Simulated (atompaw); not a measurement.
## Pseudopotential generation for actinium: PAW (atompaw), PBEsol, scalar-relativistic.

atompaw 4.2.0.5 input, output lines left out:

```
Ac 89
GGA-PBESOL scalarrelativistic loggrid 2001 logderivrange -5 5 251
7 7 6 4 0 0
7 1 0
6 2 1
0 0 0
c
c
c
c
c
v
v
c
c
c
c
v
v
c
c
c
v
c
3
3.00 2.60 2.90 1.90
n
n
y
1.3
n
y
-0.1
n
custom polynom2 7 10 vanderbiltortho sinc
4 0 ultrasoft
2.05
3.00
3.00
3.00
3.00
3.00
3.00
```

All-electron outer shells of the reference configuration (PBEsol, scalar-relativistic, ld1.x):

```
shell  level (eV)  outermost node (bohr)  outermost maximum (bohr)
   5p     -175.06                   0.43                      0.75
   5d      -80.10                   0.45                      0.86
   6s      -40.65                   0.83                      1.45
   6p      -20.14                   0.95                      1.75
   7s       -3.97                   1.90                      3.76
   6d       -2.27                   1.17                      2.65
   7p       -1.16                   2.40                      5.20
```

Results:

| Quantity | Value |
| --- | --- |
| Cutoffs needed | 18 Ry and 40 Ry (the cutoffs (Ry, on a coarse ladder) from which the occupation-weighted sum of valence levels, in a spherical-Bessel basis at the reference potential, stays within 10 and 1 mRy of its value at 400 Ry) |
| Ghost test | no extra level below or beside the all-electron valence levels (s, p, d, f tested) (spherical-Bessel basis up to 400 Ry, 20 bohr box) |
| Lowest eigenvalue of the overlap operator | 0.36 (s channel) |
| Overlap eigenvalues printed by atompaw (projector basis) | 0.0756, 0.238, 2.36, 15.2, 179, 185, 7.05e+03 |
| Share of each valence orbital outside the PAW sphere | 6s 1 %, 7s 84 %, 6p 7 %, 7p 96 %, 6d 58 % |

Generation and tests took about 34 s on one core of a shared server CPU.
